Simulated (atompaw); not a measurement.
# Building the PAW (atompaw) potential for I (Z = 53) (PBEsol, scalar-relativistic).

Input for atompaw 4.2.0.5:

```
I 53
GGA-PBESOL scalarrelativistic loggrid 1500 logderivrange -5 5 251
5 5 4 0 0 0
5 1 3
0 0 0
c
c
c
c
v
c
c
c
v
c
c
2
1.80 1.50 1.65 1.25
y
-1.75
n
y
1
n
y
0.1
y
1.65
n
custom rrkj vanderbiltortho sinc
3 1 troulliermartins
1.80
1.75
1.80
1.80
1.55
1.80
PWSCFOUT
UPFDX 0.0125d0 UPFXMIN -7.d0 UPFZMESH 53.d0
END
```

Command:

```bash
atompaw < I.input > I.log
```

Output (summary file):

```
[... start of the log left out ...]
   Valence                  :     -370.57642922266842

 PAW parameters:
       lmax =            2
         rc =    1.8061973402785454
        irc =         1066
   rc_shape =    1.5034819481721216
    rc_vloc =    1.6551170906778561
    rc_core =    1.2514964770542960
   Vloc: Norm-conserving Troullier-Martins with l= 3;e=   1.0000E+00
   Projector type: RRKJ pseudization + Vanderbilt ortho.
   Sinc^2 compensation charge shape zeroed at   1.5035E+00

 Number of basis functions     6
 No.   n  nodes  l      Energy         Cp coeff         Occ
  1    5    4    0   -0.2651907E+01  0.1182851E+03  0.2000000E+01
  2  999    5    0   -0.1750000E+01  0.5825314E+02  0.0000000E+00
  3    5    3    1   -0.1802834E+01  0.4257469E+02  0.3000000E+01
  4  999    4    1    0.1000000E+01  0.4925690E+01  0.0000000E+00
  5  999    2    2    0.1000000E+00  0.6737156E+02  0.0000000E+00
  6  999    3    2    0.1650000E+01  0.9541271E+01  0.0000000E+00

 Eigenvalues of overlap operator (in the basis of projectors):
    1       -2.22441845E-02
    2        3.66993805E-01
    3        1.05140746E+00
    4        2.18537517E+02
    5        5.89959670E+03
    6        7.63166054E+06

The overlap operator has at least one negative eigenvalue!
It might be not positive definite...
Program is stopping.
This probably means that your projectors are too similar
or that your PAW basis is incomplete.
Advice: try to change your input parameters (f.i. : reference energies).
```

The run stopped because the overlap operator built from these waves and projectors is not positive definite.

The run took about 1.1 s on one core of a shared server CPU.
